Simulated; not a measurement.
Results of a calculation; reference values are marked as such.
All-electron atom: Mo2.75+ in [Kr] 4d(up 3, down 0.25) (fractional occupations, a model configuration).

Level of theory: scalar-relativistic Kohn-Sham, BLYP, spin-polarised, spherical densities, finite nucleus; Fermi nuclear charge, rms radius 4.4091 fm (a radial shooting solver on a logarithmic mesh with Libxc functionals).

Energy parts (eV):
part                       energy
total                 -110141.696
kinetic                113569.633
electron-nucleus      -264304.540
Hartree                 43946.459
exchange-correlation    -3353.248

Orbitals (lengths in bohr, moments of r in powers of bohr):
\begin{tabular}{lrrr}
orbital & occ. & eigenvalue (eV) & <r> \\ \hline
1s down & 1 & -19854.67 & 0.03517 \\
1s up & 1 & -19854.66 & 0.03517 \\
2s up & 1 & -2829.236 & 0.1537 \\
2s down & 1 & -2828.886 & 0.1537 \\
2p up & 3 & -2532.682 & 0.1339 \\
2p down & 3 & -2532.421 & 0.1339 \\
3s up & 1 & -505.2147 & 0.4290 \\
3s down & 1 & -505.0248 & 0.4290 \\
3p up & 3 & -408.0819 & 0.4307 \\
3p down & 3 & -407.8688 & 0.4307 \\
3d up & 5 & -249.9985 & 0.4153 \\
3d down & 5 & -249.6711 & 0.4152 \\
4s up & 1 & -93.3542 & 1.100 \\
4s down & 1 & -91.5071 & 1.095 \\
4p up & 3 & -67.1962 & 1.217 \\
4p down & 3 & -65.2015 & 1.214 \\
4d up & 3 & -30.4634 & 1.633 \\
4d down & 0.25 & -28.4858 & 1.661 \\
\end{tabular}

The highest occupied level is 4d down at -28.486 eV. The spin density at the nucleus is -2.205 e/bohr^3 (1s -0.021, 2s -0.608, 3s 0.342, 4s -1.919). The density falls to 0.001 e/bohr^3 at r = 3.36 bohr. The electron density at the nucleus is 9.271e+04 e/bohr^3 (large components only).

Cost: the run behind this took 0.15 s of wall time on one thread (processor not recorded).
